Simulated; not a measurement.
Exchange energies: the exact (Fock) value of the Kohn-Sham orbitals and density-functional approximations, in hartree. Species: Ga2+ [Ar] 3d10 4s1; Mn7+ [Ar]; Tc [Kr] 4d5 5s2. All-electron calculation, non-relativistic Kohn-Sham, PBE, spin-polarised, spherical densities, point nucleus. Program: a radial shooting solver on a logarithmic mesh with Libxc functionals. Every spin shell is full or empty, so the densities are truly spherical. Functionals are evaluated on that one density, not self-consistently.

| functional | Ga2+ | Mn7+ | Tc |
|---|---|---|---|
| exact | -72.9905 | -46.7376 | -124.292 |
| LDA | -68.826 | -43.415 | -117.90 |
| PBE | -72.840 | -46.489 | -123.79 |
| RPBE | -73.060 | -46.698 | -124.06 |
| WC | -72.381 | -46.094 | -123.18 |
| AM05 | -69.212 | -43.793 | -118.37 |
| B86b | -73.207 | -46.759 | -124.35 |
| G96 | -73.372 | -46.829 | -124.73 |
| TPSS | -73.119 | -46.794 | -124.05 |
| r2SCAN | -73.088 | -46.733 | -124.22 |

Cost: 3 timed runs behind this took 0.19 to 0.31 s of wall time each, on one thread (processor not recorded).
